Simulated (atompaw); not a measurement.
## Os (Z = 76): PAW (atompaw) pseudisation with LDA (PW92), scalar-relativistic reference atom.

* Element: Os (Z = 76)
* Generator: atompaw 4.2.0.5
* Type: PAW
* Functional: LDA (PW92)
* Relativity: scalar-relativistic
* Frozen core: [Kr] 4d10
* Valence charge: 30
* Reference configuration: 4f14 5s2 5p6 5d6 6s1.5 6p0.5
* Partial waves: 5s (bound); 6s (bound); 5p (bound); 6p (bound); 5d (bound); 5d channel at 0.3 Ry; 4f (bound); 4f channel at -3 Ry
* Local potential: bessel scheme, radius 1.50 bohr
* Core correction: smooth core density matched at 1.35 bohr
* Augmentation charge: besselshape compensation charge, radius 1.50 bohr; PAW radius 1.80 bohr; waves and projectors: bloechl

All-electron outer shells of the reference configuration (LDA (PW92), scalar-relativistic, ld1.x):

```tsv
shell	level (eV)	outermost node (bohr)	outermost maximum (bohr)
4p	-471.89	0.23	0.42
4d	-273.64	0.21	0.44
5s	-92.76	0.51	0.91
4f	-53.22	–	0.40
5p	-51.98	0.55	1.03
5d	-7.32	0.60	1.36
6s	-7.02	1.20	2.45
6p	-1.88	1.43	3.47
```

Calculated quality:

```json
{"Cutoffs needed": "100 Ry and 120 Ry (the cutoffs (Ry, on a coarse ladder) from which the occupation-weighted sum of valence levels, in a spherical-Bessel basis at the reference potential, stays within 10 and 1 mRy of its value at 400 Ry)", "Ghost test": "no extra level below or beside the all-electron valence levels (s, p, d, f tested) (spherical-Bessel basis up to 400 Ry, 20 bohr box)", "Lowest eigenvalue of the overlap operator": "0.00 (d channel)", "Overlap eigenvalues printed by atompaw (projector basis)": "0.00616, 0.272, 0.801, 2.23, 2.48, 5.65, 11.6, 92.3", "Share of each valence orbital outside the PAW sphere": "5s 2 %, 6s 89 %, 5p 7 %, 6p 97 %, 5d 42 %, 4f 0 %"}
```

Generation and tests took about 11 s on one core of a shared server CPU.
